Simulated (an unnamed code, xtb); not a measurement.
Isomers of C2HBF− in order of energy

3 gas-phase structures of C2HBF−, found in a search over its isomers (lower ones may exist). Each was relaxed with GFN2-xTB:

A. a singlet given by its coordinates
B. `[CH-]=C=BF`, a singlet
C. `[C-]#CBF`, a singlet

A (Å):

```xyz
5

C     0.2945   -0.2587   -1.2474
C     0.8088    0.9879   -0.7929
B    -0.6645    0.5709   -0.5532
F    -2.0259    0.5834   -0.1374
H     0.6799   -1.1297   -1.7898
```

Close contacts (Å): C1–C2 1.42, C1–B3 1.45, C2–B3 1.55, B3–F4 1.42, C1–H5 1.10.

Estimate their order in r2SCAN-D4/def2-SVPD energy at these geometries, lowest first.

Calculated order at r2SCAN-D4/def2-SVPD: C (0.000), A (0.956), B (1.909) eV.

Energies above the lowest of each column, in eV; the last columns are at PBE-D3(BJ)/def2-SVPD geometries:

| structure | GFN2-xTB | HF/STO-3G | r2SCAN-D4/def2-SVPD | PBE-D3(BJ)/def2-SVPD | CCSD(T)/def2-SVPD + ΔMP2/def2-TZVPPD |
| --- | --- | --- | --- | --- | --- |
| C | 0.000 | 0.000 | 0.000 | 0.000 | 0.000 |
| A | 1.512 | 1.102 | 0.956 | 0.771 | 1.025 |
| B | 1.748 | 3.479 | 1.909 | 1.637 | 1.851 |

Every level run on C puts it lowest or level with the lowest. Large T1 diagnostics make some coupled-cluster values less sure. ΔMP2 is the change of the MP2 energy from the smaller to the larger basis.

Programs: unnamed code, xtb 6.7.1.

Wall time of the runs with 5 atoms in the input: unnamed code (18 runs), 0.1 to 31 s each. They ran on one thread of Arm Neoverse V1. The hosts were shared, and the unnamed code was a development build.
